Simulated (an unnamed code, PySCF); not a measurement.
C3H5N3, SMILES N#C/N=C\CN. Atoms are numbered in the order given.

```xyz
11

N      2.4055    -0.8008     0.6400
C      1.5781    -0.4645    -0.1095
N      0.7161    -0.1218    -1.0708
C     -0.4476     0.3478    -0.8061
C     -1.0830     0.5407     0.5463
N     -2.3310    -0.1964     0.6874
H     -1.0781     0.5885    -1.6776
H     -1.2838     1.6170     0.6921
H     -0.3789     0.2370     1.3377
H     -3.0396     0.1230     0.0273
H     -2.1902    -1.1937     0.5283
```
Charge 0, spin multiplicity 1.

Geometry optimised at B3LYP-D3(BJ)/def2-SVP. The structure was generated by enumeration; whether it is a known compound was not checked. One conformer was computed; it need not be the lowest.

Two levels are set side by side: PBE-D3(BJ)/def2-SVP (unnamed code) and B3LYP-D3(BJ)/def2-SVP (unnamed code). Each level has its own optimised geometry; the coordinates shown are those of the second. Frequencies come from the Hessian of PySCF at each geometry. Differences are taken from unrounded values.

```tsv
quantity	B3LYP-D3(BJ)	PBE-D3(BJ)	PBE-D3(BJ) minus B3LYP-D3(BJ)
mean bond length (Å)	1.210	1.217	0.007
bond N1–C2 (Å)	1.166	1.181	0.015
bond C2–N3 (Å)	1.336	1.334	-0.002
bond N3–C4 (Å)	1.282	1.295	0.013
bond C4–C5 (Å)	1.507	1.506	-0.001
bond C5–N6 (Å)	1.456	1.464	0.008
bond C4–H7 (Å)	1.102	1.111	0.008
bond C5–H8 (Å)	1.105	1.111	0.006
bond C5–H9 (Å)	1.102	1.110	0.008
bond N6–H10 (Å)	1.020	1.028	0.008
bond N6–H11 (Å)	1.020	1.028	0.008
highest harmonic wavenumber (cm⁻¹)	3585	3502	-83
mean harmonic wavenumber (cm⁻¹)	1383	1346	-37
zero-point energy (kcal/mol)	53.39	51.96	-1.42
```

GGA bonds tend to be longer and softer than those of functionals with exact exchange. Differences between two approximate levels are no errors against the true value.
